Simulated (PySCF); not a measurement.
Compound: Ga(CNMe)F3, C2H3F3GaN.
Bonds: Ga1–C2, Ga1–F8, Ga1–F9, Ga1–F10, C2–N3, N3–C4. Hydrogens: H5, H6, H7 on C4.

Lines to be assigned: C 1s: 294.39 (area 1), 294.76 (area 1) eV; N 1s: 408.80 eV; F 1s: 690.64 eV.

Theory: delta-SCF UKS SCAN, pcX-2 on the ionised atom, pcseg-1 elsewhere, spin-free X2C in PySCF 2.14.0. Isolated species at its PBE0-D3(BJ)/def2-SVP geometry, gas phase.

Order the carbon atoms by C 1s binding energy.

294.39 eV: C2 (carbon bonded to Ga and N); 294.76 eV: C4 (carbon bonded to N and 3 H). The listed C 1s values span 0.37 eV, from C2 (bonded to N and Ga) to C4 (bonded to N and 3 H).

Bonded neighbours of each site: C2: N and Ga; N3: 2 C; C4: N and 3 H; F8/F9/F10: Ga.

Which photon energy gives electrons from N 1s of N3 a kinetic energy of 20 eV, and what is their de Broglie wavelength?

hν = 408.80 + 20 = 428.80 eV, recoil neglected; λ = 12.264 Å/√(E/eV) = 2.74 Å.

Topologically equivalent atoms share the value of their first member; where this conformer doesn't relate them by symmetry, their own values could differ. No level of gallium is listed.

Timing: the PySCF run behind this (10 atoms in its input) took 19 s of wall time on one thread of Intel Xeon 6975P-C, with a peak memory of 0.54 GiB. The host was shared, so the time is rough.
